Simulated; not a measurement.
Species: the neptunium ion Np33+. Configuration: [Kr] 4d10 4f14. Calculated with a radial shooting solver on a logarithmic mesh with Libxc functionals: scalar-relativistic Kohn-Sham, PBEsol, spin-polarised, spherical densities, finite nucleus; Fermi nuclear charge, rms radius 5.7436 fm.

Normalised radial functions P(r) = r R(r), r in bohr:

r	4p	4d	4f
0.0005383	0.0043	0.0000	0.0000
0.0006843	0.0063	0.0000	0.0000
0.0008769	0.0094	0.0000	0.0000
0.001115	0.0138	0.0001	0.0000
0.001417	0.0202	0.0002	0.0000
0.001816	0.0299	0.0003	0.0000
0.002309	0.0437	0.0006	0.0000
0.002935	0.0635	0.0011	0.0000
0.003761	0.0931	0.0021	0.0000
0.004781	0.1336	0.0039	0.0000
0.006078	0.1899	0.0072	0.0001
0.007726	0.2659	0.0134	0.0002
0.009901	0.3685	0.0252	0.0004
0.01259	0.4908	0.0457	0.0010
0.016	0.6286	0.0815	0.0023
0.0205	0.7658	0.1442	0.0054
0.02607	0.8537	0.2424	0.0122
0.03314	0.8382	0.3902	0.0268
0.04246	0.6408	0.6011	0.0583
0.05398	0.2295	0.8458	0.1186
0.06862	-0.3592	1.0737	0.2286
0.08794	-0.9622	1.1746	0.4212
0.1118	-1.2208	0.9929	0.7031
0.1421	-0.8650	0.4328	1.0700
0.1821	0.1518	-0.4773	1.4723
0.2315	1.3137	-1.3789	1.7615
0.2943	1.9935	-1.8956	1.8184
0.3771	1.8460	-1.7919	1.5713
0.4794	1.1622	-1.2287	1.1113
0.6095	0.4919	-0.5981	0.6104
0.781	0.1244	-0.1852	0.2333
0.9929	0.0184	-0.0355	0.0596

4p: eigenvalue -2047.8 eV, 2 radial nodes at r = 0.0596, 0.177 bohr, <r> = 0.334 bohr, 90 % of the charge inside 0.481 bohr. 4d: eigenvalue -1699.7 eV, 1 radial node at r = 0.161 bohr, <r> = 0.343 bohr, 90 % of the charge inside 0.505 bohr. 4f: eigenvalue -1335.9 eV, 0 radial nodes, <r> = 0.331 bohr, 90 % of the charge inside 0.506 bohr.

Timing: the run behind this took 0.2 s of wall time on one thread (processor not recorded).
